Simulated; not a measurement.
Basis-set extrapolation for C2H9AlOSi (`C[SiH2][AlH][CH2]O`) (PBE0-D4/def2-TZVP geometry, frozen core). Multiplicity 1, RHF reference.

|  | def2-TZVPP | def2-QZVPP |
| --- | --- | --- |
| HF | -686.748539 | -686.771890 |
| MP2 correlation | -0.798481 | -0.855702 |
| CCSD(T) correlation | -0.891109 | not run |

Energies in hartree. Use E(X) = E(∞) + A·exp(−7.88·√X) for Hartree–Fock and E(X) = E(∞) + B·X^(−2.97) for correlation, with X = 3 and 4, and add CCSD(T) minus MP2 of the smaller set to the MP2 limit.

Task: What is the CCSD(T) energy at the basis-set limit?

Result: HF limit: -686.771890 + (-0.023351) × 0.13774 = -686.77511. MP2 limit: -0.855702 + (-0.057221) × 0.74074 = -0.89809. Higher-order term: -0.891109 − (-0.798481) = -0.09263. Total: -687.76583 hartree, 3.43 eV below CCSD(T)/def2-TZVPP.

Wall times of runs on this molecule (14 atoms): PBE0-D4/def2-TZVPP single point, 5.5 s; CCSD(T)/def2-TZVPP single point, 15 min. They ran on 4 threads of Arm Neoverse V1. The hosts were shared, so the times are rough. The program was a development build.
